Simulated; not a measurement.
Calculated with an electronic-structure code (gas phase, PBE0-D4/def2-TZVP geometries, no zero-point term in ΔE). CCSD(T)/CBS adds triple-zeta CCSD(T) − MP2 to the extrapolated MP2 energy (def2 sets, frozen cores). This one scheme is used for every species. DFT in def2-TZVPP. B3LYP here is the variant with VWN-RPA as its local correlation; programs differ in this. For Se outer-core shells are correlated without core-valence functions, which leaves a few kJ/mol of doubt a bond. Scalar relativity is left out up to krypton. One conformer a species, not always the lowest.

Consider the redistribution: `CO[SiH](F)[Se]C` + `BC#N` → `C[Se]C#N` + `B[SiH](F)OC`.

`CO[SiH](F)[Se]C`:

Z-matrix (Å, degrees):
```
C
O 1 1.412
H 1 1.090 2 107.9
H 1 1.094 2 111.4 3 119.5
H 1 1.095 2 111.1 3 -119.1
Si 2 1.622 1 126.0 3 -175.0
Se 6 2.252 2 109.9 1 61.2
F 6 1.589 2 105.4 1 -177.5
H 6 1.484 2 113.5 1 -61.4
C 7 1.960 6 95.9 2 -163.2
H 10 1.087 7 110.1 6 -79.0
H 10 1.089 7 110.2 6 43.3
H 10 1.088 7 106.4 6 161.9
```

`BC#N`:

```xyz
5

B    -0.486    0.057    0.363
C     0.727   -0.086   -0.543
N     1.648   -0.194   -1.230
H    -1.503    0.464   -0.099
H    -0.386   -0.242    1.509
```

`C[Se]C#N`:

Cartesian coordinates in Å:
```
C -0.694 -0.718 -0.224
Se -0.407 0.687 1.096
C 1.192 1.275 0.430
N 2.203 1.663 0.029
H -0.759 -0.281 -1.217
H -1.643 -1.178 0.048
H 0.109 -1.448 -0.162
```

`B[SiH](F)OC`:

Cartesian coordinates in Å:
```
B -0.628 -1.883 -1.268
Si -0.643 0.000 -0.562
F -2.119 0.367 -0.048
O 0.427 -0.016 0.668
C 1.002 1.118 1.282
H -0.173 -2.167 -2.336
H -1.065 -2.770 -0.597
H -0.287 1.107 -1.492
H 1.992 0.848 1.652
H 0.388 1.445 2.125
H 1.105 1.950 0.576
```

(1) Is it downhill or uphill in electronic energy at CCSD(T)/CBS, and by how much? (Best estimate.)

(2) What do these levels give: PBE-D4, B3LYP-D4, PBE, HF/def2-TZVPP, SCS-MP2/def2-TZVPP, HF/def2-QZVPP? (An estimate is asked.)

Largest T1 diagnostic among the species: 0.014.

## Answers

(1) The calculation gave: Uphill: ΔE = +1.74 eV.

(2) The calculation gave: PBE-D4 1.63, B3LYP-D4 1.70, PBE 1.59, HF/def2-TZVPP 1.74, SCS-MP2/def2-TZVPP 1.67, HF/def2-QZVPP 1.74 eV.

From PBE to PBE0 (25 % exact exchange), in def2-TZVPP and without D4, ΔE moves by +0.06 eV. The D4 term adds +0.06 eV with B3LYP and +0.03 eV with PBE0; it sums over pairs of atoms, weighted by their polarisabilities, and B3LYP, whose exchange is more repulsive, gets the larger term.

Wall-clock times of runs on species here (5 to 13 atoms): PBE-D4/def2-TZVPP single point (4 runs), 0.75 to 2.6 s each on 2 to 4 threads, plus one NVIDIA H100 GPU for one of the runs; B3LYP-D4/def2-TZVPP single point (4 runs), 1 to 3.6 s each on 2 to 4 threads, plus one NVIDIA H100 GPU for one of the runs; PBE0-D4/def2-TZVP relaxation (4 runs), 5.5 s to 1.7 min each on 2 to 4 threads, plus one NVIDIA H100 GPU for one of the runs; PBE0-D4/def2-TZVP vibrational analysis (3 runs), 11 s to 2 min each on 2 to 4 threads. They ran on AMD EPYC 7R13 or Arm Neoverse V2 (where recorded). Some hosts and some GPUs were shared, and the program was a development build.
